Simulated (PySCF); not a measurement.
# A survey of 17O NMR shifts

All values are calculated (PySCF 2.14.0 with density-fitted response routines): GIAO PBE0/pcSseg-1 shieldings, geometry: GFN2-xTB. In vacuum, relativity neglected, one averaged value for each set of equivalent atoms, one conformer.

Shieldings were converted by a linear fit to measured shifts: 17O (scatter 10.7 ppm rms, 12.2 ppm with the 3 outliers that the fit left out vs liquid water, solution or neat liquid). Occasional misses reach two or three times the rms, and more in compound classes unlike the fitted ones.

Q: Give the 17O shifts of `O=C(O)c1ccccc1F`, `C=Cc1ccccc1OC(F)F`, `O=C(O)c1ccc(F)cc1`, `COC(=O)C1CC1`, `CC[C@H]1OCC1=O`.

A: 
```tsv
compound	environment	δ (ppm)
[O:1]=[C:2]([OH:3])[c:4]1[cH:5][cH:6][cH:7][cH:8][c:9]1[F:10]	O1: carbonyl oxygen	340.5
[O:1]=[C:2]([OH:3])[c:4]1[cH:5][cH:6][cH:7][cH:8][c:9]1[F:10]	O3: acid hydroxyl oxygen	151.3
C=Cc1ccccc1OC(F)F	ether oxygen	105.5
[O:1]=[C:2]([OH:3])[c:4]1[cH:5][cH:6][c:7]([F:8])[cH:9][cH:10]1	O1: carbonyl oxygen	336.2
[O:1]=[C:2]([OH:3])[c:4]1[cH:5][cH:6][c:7]([F:8])[cH:9][cH:10]1	O3: acid hydroxyl oxygen	141.2
[CH3:1][O:2][C:3](=[O:4])[CH:5]1[CH2:6][CH2:7]1	O4: ester carbonyl oxygen	321.6
[CH3:1][O:2][C:3](=[O:4])[CH:5]1[CH2:6][CH2:7]1	O2: ester alkoxy oxygen	137.7
[CH3:1][CH2:2][C@H:3]1[O:4][CH2:5][C:6]1=[O:7]	O7: ketone oxygen	553.1
[CH3:1][CH2:2][C@H:3]1[O:4][CH2:5][C:6]1=[O:7]	O4: ether oxygen	-21.5
```

In solution the two oxygens of a carboxylic acid give one averaged line by proton exchange, and hydrogen bonding shields acid and N–H amide carbonyl oxygens by tens of ppm; neither is in these numbers.

Run times: 5 timed runs behind this (PBE0/pcSseg-1 NMR shielding; inputs of 15 to 20 atoms) needed 30 to 47 s of wall time each (median 31 s), on one thread (processor not recorded).
